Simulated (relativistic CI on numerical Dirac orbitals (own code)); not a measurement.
Inner-shell lines of In XXIV

These numbers are calculated, not measured: Dirac-Coulomb-Breit CI, separate exchange-only KLI orbitals for each configuration, model QED, unscaled Slater integrals (own radial code, finite nucleus).

Configuration list (outside the closed core 1s2 2s2 3s2 3p6): 2p6 3d8, 2p5 3d9, 2p5 3d8 4s, 2p5 3d8 4d. Levels of other configurations are missing.

The table holds the strongest lines. The upper levels have an inner-shell vacancy. Auger decay, open to those above the ionisation limit, is not computed, and radiative decays to configurations outside the model are missing too. Absolute energies can be off by a few tenths of a per cent, so close lines can change order. LS names give the leading component, which can be well under half, for lower levels too. Brackets number the levels in order of energy.

```csv
λ (Å),Upper,Lower,A (s⁻¹),gA (s⁻¹)
3.72433,2p5 3d9 3D°_2 [13],2p6 3d8 1D_2 [8],3.98e+13,1.99e+14
3.72119,2p5 3d9 1D°_2 [11],2p6 3d8 1D_2 [2],1.40e+14,6.98e+14
3.71858,2p5 3d9 3F°_4 [10],2p6 3d8 3F_4 [1],8.19e+13,7.37e+14
3.71705,2p5 3d9 3P°_1 [14],2p6 3d8 3P_0 [5],6.97e+13,2.09e+14
3.71631,2p5 3d9 3D°_2 [13],2p6 3d8 3P_2 [4],2.98e+13,1.49e+14
3.71497,2p5 3d9 1F°_3 [17],2p6 3d8 1G_4 [7],1.97e+14,1.38e+15
3.71483,2p5 3d9 3P°_0 [15],2p6 3d8 3P_1 [6],2.05e+14,2.05e+14
3.71103,2p5 3d9 3D°_1 [16],2p6 3d8 3P_2 [4],1.22e+14,3.66e+14
3.7109,2p5 3d9 3D°_2 [13],2p6 3d8 3F_3 [3],1.66e+14,8.30e+14
3.71002,2p5 3d9 3D°_3 [12],2p6 3d8 3F_4 [1],2.19e+14,1.54e+15
3.70783,2p5 3d9 3P°_1 [14],2p6 3d8 1D_2 [2],7.24e+13,2.17e+14
3.70443,2p5 3d9 1F°_3 [17],2p6 3d8 3F_3 [3],3.77e+13,2.64e+14
3.70351,2p5 3d9 3D°_1 [16],2p6 3d8 1D_2 [2],8.34e+13,2.50e+14
3.51417,2p5 3d9 3D°_1 [21],2p6 3d8 1S_0 [9],6.53e+13,1.96e+14
3.50874,2p5 3d9 3F°_2 [20],2p6 3d8 1D_2 [8],9.94e+13,4.97e+14
3.50768,2p5 3d9 3P°_2 [18],2p6 3d8 3P_1 [6],7.24e+13,3.62e+14
3.507,2p5 3d9 3F°_3 [19],2p6 3d8 1G_4 [7],1.60e+14,1.12e+15
3.50432,2p5 3d9 3P°_2 [18],2p6 3d8 3P_2 [4],7.24e+13,3.62e+14
3.49951,2p5 3d9 3P°_2 [18],2p6 3d8 3F_3 [3],7.48e+13,3.74e+14
3.49785,2p5 3d9 3D°_1 [21],2p6 3d8 1D_2 [8],1.65e+14,4.96e+14
3.49761,2p5 3d9 3F°_3 [19],2p6 3d8 3F_3 [3],6.18e+13,4.33e+14
3.14411,2p5 3d8 4d 3F°_4 [113],2p6 3d8 3F_4 [1],2.16e+13,1.94e+14
3.14322,2p5 3d8 4d 3G°_5 [117],2p6 3d8 3F_4 [1],1.47e+13,1.62e+14
3.13938,2p5 3d8 4d 1F°_3 [266],2p6 3d8 1G_4 [7],3.66e+13,2.56e+14
3.13839,2p5 3d8 4d 3F°_4 [149],2p6 3d8 3F_4 [1],1.64e+13,1.47e+14
3.13628,2p5 3d8 4d 3G°_5 [169],2p6 3d8 3F_4 [1],1.61e+13,1.78e+14
3.13496,2p5 3d8 4d 1P°_1 [326],2p6 3d8 1S_0 [9],7.20e+13,2.16e+14
3.13339,2p5 3d8 4d 1H°_5 [299],2p6 3d8 1G_4 [7],3.12e+13,3.43e+14
3.1326,2p5 3d8 4d 3F°_3 [315],2p6 3d8 1D_2 [8],2.68e+13,1.88e+14
3.13129,2p5 3d8 4d 1G°_4 [312],2p6 3d8 1G_4 [7],2.24e+13,2.02e+14
2.9827,2p5 3d8 4d 3D°_3 [378],2p6 3d8 3F_4 [1],2.91e+13,2.03e+14
2.98219,2p5 3d8 4d 3G°_5 [383],2p6 3d8 3F_4 [1],3.25e+13,3.58e+14
2.98155,2p5 3d8 4d 3I°_5 [467],2p6 3d8 1G_4 [7],2.96e+13,3.25e+14
2.9815,2p5 3d8 4d 3G°_4 [388],2p6 3d8 3F_4 [1],2.25e+13,2.03e+14
2.97951,2p5 3d8 4d 3F°_4 [477],2p6 3d8 1G_4 [7],1.86e+13,1.67e+14
```

The run behind this took 1.7 s of wall time on one thread (processor not recorded).
